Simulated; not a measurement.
Results of a calculation; reference values are marked as such.
The mean radii <r> (bohr) of the occupied orbitals of an atom or ion are listed with their occupations. Code: a radial shooting solver on a logarithmic mesh with Libxc functionals. Model: Dirac Kohn-Sham, BLYP, spin-unpolarised, spherical densities, finite nucleus; Fermi nuclear charge, rms radius of each element as measured or else 0.836 A^(1/3) + 0.57 fm.

| orbital | occ. | <r> |
|---|---|---|
| 1s1/2 | 2 | 0.008826 |
| 2s1/2 | 2 | 0.03612 |
| 2p1/2 | 2 | 0.02737 |
| 2p3/2 | 4 | 0.04195 |
| 3s1/2 | 2 | 0.09677 |
| 3p1/2 | 2 | 0.08866 |
| 3p3/2 | 4 | 0.1147 |
| 3d3/2 | 4 | 0.09740 |
| 3d5/2 | 6 | 0.1042 |
| 4s1/2 | 2 | 0.2079 |
| 4p1/2 | 2 | 0.2024 |
| 4p3/2 | 4 | 0.2492 |
| 4d3/2 | 4 | 0.2400 |
| 4d5/2 | 6 | 0.2518 |
| 4f5/2 | 6 | 0.2306 |
| 4f7/2 | 8 | 0.2361 |
| 5s1/2 | 2 | 0.4077 |
| 5p1/2 | 2 | 0.4111 |
| 5p3/2 | 4 | 0.4998 |
| 5d3/2 | 4 | 0.5221 |
| 5d5/2 | 6 | 0.5468 |
| 6s1/2 | 2 | 0.8060 |
| 6p1/2 | 2 | 0.8450 |
| 5f5/2 | 6 | 0.6062 |
| 5f7/2 | 8 | 0.6203 |
| 6p3/2 | 4 | 1.056 |
| 6d3/2 | 4 | 1.262 |
| 6d5/2 | 6 | 1.344 |
| 7s1/2 | 2 | 1.808 |
| 7p1/2 | 2 | 2.091 |
| 7p3/2 | 4 | 2.994 |

Name the element and its charge. Open shells, if any, are shared by 2j + 1.

Answer. Z = 118, oganesson, charge 0: Og in [Rn] 5f14 6d10 7s2 7p6. The 1s radius gives Z: for a bare nucleus <r> = (2 gamma + 1)/(2Z) with gamma = sqrt(1 - (Z/c)^2), 0.008546 bohr for Z = 118, and screening makes it slightly larger (0.008826 here). The occupations add up to 118, and the charge is Z minus that.

Run time: the calculation behind this needed 0.2 s on one thread (processor not recorded).
